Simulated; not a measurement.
# Which is lower?

The two ends of one reaction step of C$_{3}$H$_{13}$ClFNSi, singlet (PBE0-D4/def2-TZVP).

A:

| atom | x (Å) | y (Å) | z (Å) |
| --- | --- | --- | --- |
| Si1 | -0.9703 | -0.0892 | -0.1730 |
| Cl2 | 2.5673 | 0.9768 | 1.8716 |
| C3 | -2.5599 | -0.5377 | -1.0295 |
| C4 | -0.7586 | 1.7421 | 0.0190 |
| C5 | -0.7388 | -1.0047 | 1.4220 |
| H6 | 2.1314 | -0.5087 | -1.0042 |
| F7 | 0.2206 | -0.5956 | -1.1798 |
| H8 | 2.8575 | 0.3051 | 0.5749 |
| N9 | 3.0529 | -0.3117 | -0.6170 |
| H10 | -2.6310 | -1.6158 | -1.1933 |
| H11 | -2.6410 | -0.0399 | -1.9989 |
| H12 | -3.4192 | -0.2340 | -0.4248 |
| H13 | -1.5547 | 2.1523 | 0.6471 |
| H14 | 0.1964 | 1.9640 | 0.5035 |
| H15 | -0.7971 | 2.2540 | -0.9459 |
| H16 | -0.7652 | -2.0869 | 1.2710 |
| H17 | -1.5339 | -0.7460 | 2.1273 |
| H18 | 0.2157 | -0.7307 | 1.8802 |
| H19 | 3.5615 | -1.1791 | -0.4970 |
| H20 | 3.5661 | 0.2860 | -1.2533 |

B:

```tsv
atom	x (Å)	y (Å)	z (Å)
Si1	-0.7451	0.7413	0.3564
Cl2	1.1269	1.6610	0.0558
C3	-1.2865	0.0521	-1.2802
C4	-1.8653	2.1036	0.9558
C5	-0.5055	-0.5862	1.6320
H6	1.7017	-2.0424	-0.8999
F7	0.8838	-2.5693	-0.8047
H8	2.6337	-0.1634	-0.7287
N9	2.9533	-1.0859	-1.0121
H10	-0.6383	-0.7770	-1.5728
H11	-1.2749	0.8166	-2.0599
H12	-2.3068	-0.3349	-1.1973
H13	-2.8697	1.7104	1.1392
H14	-1.4942	2.5360	1.8876
H15	-1.9430	2.9029	0.2156
H16	0.1101	-1.3921	1.2262
H17	-1.4755	-1.0125	1.9059
H18	-0.0395	-0.1918	2.5374
H19	3.7164	-1.3534	-0.4026
H20	3.3184	-1.0148	-1.9538
```

Basis: def2-TZVPP; cores frozen in the correlated methods. B3LYP uses VWN-RPA correlation.

Question: Which structure is lower at CCSD(T), and by how much? (An estimate is asked for; the value comes from the calculation.)

Answer: The calculation gives: A, by 0.154 eV (electronic energy, against the other). By their contacts, A is a complex of C₃H₉FSi (C[Si](C)(C)F) + HCl + NH₃ and B is a complex of C₃H₉ClSi (C[Si](C)(C)Cl) + NH₃ + HF.

All methods give the same order:

| method | E(B) − E(A) (eV) |
| --- | --- |
| SPW92 | 0.328 |
| PBE-D4 | 0.217 |
| BLYP-D4 | 0.263 |
| r2SCAN-D4 | 0.303 |
| B97M-V | 0.279 |
| PBE0-D4 | 0.201 |
| B3LYP-D4 | 0.253 |
| r2SCAN0-D4 | 0.263 |
| BHLYP-D4 | 0.236 |
| CAM-B3LYP-D4 | 0.274 |
| wB97X-V | 0.194 |
| wB97M-V | 0.181 |
| B2PLYP | 0.230 |
| PBE-QIDH | 0.176 |
| RPA on PBE | 0.155 |
| HF | 0.203 |
| MP2 | 0.141 |
| CCSD | 0.157 |
| CCSD(T) | 0.154 |

The T1 diagnostic stays at or below 0.010.

For scale, one of the runs: CCSD(T)/def2-TZVPP, 421 basis functions, launched by `dft run in.yaml --threads 4 --pin off --events-out ev --progress --plain --max-ram 66560MiB --backend cuda --devices 0, --max-vram 37GiB`. Time: 39 s of wall clock on 4 CPU threads of an AMD EPYC 7R13 and a share of one NVIDIA H100; the host was shared. Peak host memory: 1 GiB.
